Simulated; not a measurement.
All-electron atom: neutral oganesson in [Rn] 5f14 6d9 7s2 7p6 7d1 (a chosen configuration; the ground configuration is not known).

Calculated with a radial shooting solver on a logarithmic mesh with Libxc functionals: Dirac Kohn-Sham, LDA (Slater exchange, Perdew-Wang correlation), spin-unpolarised, spherical densities, finite nucleus; open shells fill j = l - 1/2 first; Fermi nuclear charge, rms radius 6.14 fm (estimated from 0.836 A^(1/3) + 0.57 fm).

Energy parts (hartree):
total: -54813.9996
kinetic: 83722.8702
electron-nucleus: -156836.8923
Hartree: 19057.8081
exchange-correlation: -757.7856

Orbitals (lengths in bohr, moments of r in powers of bohr):
orbital  occ.  eigenvalue (hartree)   <1/r>       <r>  small-component weight
1s1/2       2             -8136.387   214.6  0.008833                2.36e-01
2s1/2       2             -1699.598   58.83   0.03615                5.92e-02
2p1/2       2             -1667.600   60.76   0.02739                6.05e-02
2p3/2       4             -1125.284   30.63   0.04196                4.34e-02
3s1/2       2             -461.7827   20.21   0.09683                2.08e-02
3p1/2       2             -443.8013   20.56   0.08870                2.11e-02
3p3/2       4             -311.4395   12.58    0.1147                1.60e-02
3d3/2       4             -280.8702   12.47   0.09741                1.60e-02
3d5/2       6             -259.9392   11.44    0.1042                1.50e-02
4s1/2       2             -136.1204   8.504    0.2080                8.25e-03
4p1/2       2             -126.7783   8.520    0.2025                8.24e-03
4p3/2       4             -88.37808   5.817    0.2493                6.27e-03
4d3/2       4             -73.32479   5.652    0.2401                6.04e-03
4d5/2       6             -67.52830   5.279    0.2519                5.66e-03
4f5/2       6             -47.85119   5.075    0.2307                5.30e-03
4f7/2       8             -46.11574   4.937    0.2362                5.15e-03
5s1/2       2             -37.86364   3.939    0.4075                3.24e-03
5p1/2       2             -33.47705   3.866    0.4109                3.15e-03
5p3/2       4             -21.99591   2.819    0.4999                2.34e-03
5d3/2       4             -15.47786   2.625    0.5220                2.09e-03
5d5/2       6             -13.92530   2.469    0.5469                1.93e-03
5f5/2       6              -6.09641   2.141    0.6058                1.51e-03
5f7/2       8              -5.73539   2.084    0.6199                1.45e-03
6s1/2       2              -8.34655   1.803    0.8051                1.06e-03
6p1/2       2              -6.61444   1.707    0.8433                9.70e-04
6p3/2       4              -3.85161   1.270     1.050                6.50e-04
6d3/2       4              -1.72075   1.053     1.245                4.61e-04
6d5/2       5              -1.45453  0.9839     1.322                4.11e-04
7s1/2       2              -1.21213  0.7522     1.765                2.41e-04
7p1/2       2              -0.73460  0.6559     2.003                1.84e-04
7p3/2       4              -0.34102  0.4640     2.724                9.62e-05
7d3/2       1              -0.02592  0.2035     6.487                1.55e-05
7d5/2       0              -0.02040  0.1765     7.422                1.11e-05

The highest occupied level is 7d3/2 at -0.705 eV. Summed over all electrons, <r^2> = 140.2 bohr^2, which gives a Langevin (diamagnetic) susceptibility term of -111 x 10^-6 cm^3/mol.

The calculation behind this took 0.22 s of wall time on one thread (processor not recorded).
